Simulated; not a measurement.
Input file for the program: U-CCSD(T)/cc-pVTZ on FGaH4O (SMILES O.[F][GaH2]), a point of a bond scan (R = 1.246 Å). The run froze 16 orbitals, filled d shells among them.

Input:
```yaml
crystal:
  periodic: [false, false, false]
  atoms:
    - {symbol: Ga, position_ang: [0.35456496, -0.41925866, -0.04569609]}
    - {symbol: H, position_ang: [0.57313387, -1.03797068, 1.01347874]}
    - {symbol: H, position_ang: [1.26663665, -0.18702205, -1.29555498]}
    - {symbol: F, position_ang: [-1.41404782, -0.28321277, -0.43270988]}
    - {symbol: O, position_ang: [0.03842161, 1.62799176, 0.61154418]}
    - {symbol: H, position_ang: [-0.90847460, 1.59971507, 0.38587673]}
    - {symbol: H, position_ang: [0.44160570, 2.30195500, 0.05002015]}
basis:
  gaussian:
    orbitals: cc-pVTZ
correlation: {method: ccsd_t, electrons: outside_noble_gas}
scf: {omitted_lower_state_checks: [cluster_reference]}
magnetization: {spin_polarized: true, initial_magnetization: 0}
```

Program output:

```
WARN dft: RAYON_NUM_THREADS=1 ignored (pool sized by the plan → 1); use --threads N
Functional definition: HF
these checks for a lower state are left out or cut short: cluster_reference
integrals: 0.69 GiB planned
957 factors; integrals over basis functions are off by at most 1.2e-3 eV
mean field: 0.65 GiB planned
mean field evaluation 1: about -57140.7141 eV, gradient 2.9e1 eV
mean field evaluation 2: about -57140.7195 eV, gradient 2.9e1 eV
mean field evaluation 4: about -57143.6836 eV, gradient 1.7e0 eV
mean field evaluation 8: about -57143.7057 eV, gradient 2.1e-4 eV
mean field -57143.70574206 eV, -2099.9924526258 hartree, gradient 2.0e-6 eV, S^2 0.000000; 0 other end points of the search recorded, 0 dependent functions left out
16 core orbitals not correlated, not the lowest: weight in the atoms' cores, before any rotation towards them, 0.976 or more for the frozen orbitals, at most 0.026 for the correlated occupied ones
reference -57143.70574206 eV, -2099.9924526258 hartree; 10, 10 occupied and 133, 133 virtual orbitals, 957 factors
second order -16.55412566 eV of doubles, -0.00000000 eV of singles
coupled cluster: 1.19 GiB planned
cycle   1  -16.55377848 eV  change    3.5e-4 eV  update   8.3e-2
cycle   2  -16.90553225 eV  change   -3.5e-1 eV  update   2.5e-2
cycle   3  -16.99969653 eV  change   -9.4e-2 eV  update   1.3e-2
cycle   4  -16.99416487 eV  change    5.5e-3 eV  update   2.7e-3
cycle   5  -16.99209886 eV  change    2.1e-3 eV  update   1.3e-3
cycle   6  -16.99258559 eV  change   -4.9e-4 eV  update   3.9e-4
cycle   7  -16.99257487 eV  change    1.1e-5 eV  update   1.5e-4
cycle   8  -16.99252170 eV  change    5.3e-5 eV  update   4.6e-5
cycle   9  -16.99252390 eV  change   -2.2e-6 eV  update   1.6e-5
perturbative correction -0.48301997 eV, -0.0177506564 hartree
Total energy: -57161.18128593 eV, -2100.6346670177 hartree
Checks for a lower state left out: cluster_reference
```

The run converged.

Cost: roughly 110 core-seconds.
